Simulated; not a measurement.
Starting geometry of a relaxation: [cyclotrisilazane]+, multiplicity 4.

```xyz
15

Si     1.7079    -0.4422    -0.5403
N      0.5328    -1.5457     0.1877
Si    -1.1964    -1.2722     0.4448
N     -1.4496     0.4076     0.5931
Si    -0.5456     1.6901    -0.0204
N      1.1100     1.1480    -0.2924
H      1.8576    -0.6638    -1.9807
H      2.9171    -0.5910     0.2117
H      0.8150    -2.4679     0.1857
H     -1.9499    -1.8088    -0.6906
H     -1.5096    -1.9670     1.6839
H     -2.3710     0.6319     0.9413
H     -0.5548     2.8002     0.9864
H     -1.1230     2.2070    -1.2939
H      1.7598     1.8738    -0.4166
```
Charge +1, spin multiplicity 4.

Problem. Where does a relaxation with PBE0/def2-TZVP, unrestricted as run take it?

Solution. After 43 energy evaluations the energy has fallen by 60.4 kcal/mol and it ends as a complex of H8N3Si3 + H (closest contact H7···H8 3.1 Å, total charge +1). Against the intended bonding: No longer counted as bonds: Si1–H8 (1.43 → 3.49 Å). The end point (C1): minimum of the loosely bound pieces.

Final geometry:
```xyz
15

Si     1.5354    -0.6275     0.1657
N      0.1295    -1.6281    -0.2153
Si    -1.5078    -1.2802     0.4066
N     -1.3558     0.3529     0.9191
Si    -0.6424     1.5980    -0.0270
N      0.8636     0.8207    -0.5872
H      2.6877    -1.0999    -0.6410
H      4.3631     1.4144     0.1415
H      0.2379    -2.3509    -0.9247
H     -2.4217    -1.5205    -0.7298
H     -1.7721    -2.1664     1.5609
H     -1.7425     0.6048     1.8189
H     -0.2905     2.7580     0.8204
H     -1.3722     1.9778    -1.2547
H      1.2881     1.1469    -1.4536
```

At this level the state lies 93.1 kcal/mol above the end found at multiplicity 2. At the end point <S²> = 3.76. Which piece holds the charge and spin is not read from the run. Distances between the pieces and their soft modes are only loosely converged. Bonds are judged by distance (1.2 times the sum of covalent radii, 1.32 for bridging hydrogen, 1.5 where pieces are held stiffly; atoms across a flat four-ring of two O, N, S or halogen bridges, and doubly bridged s-block atoms, are not joined).
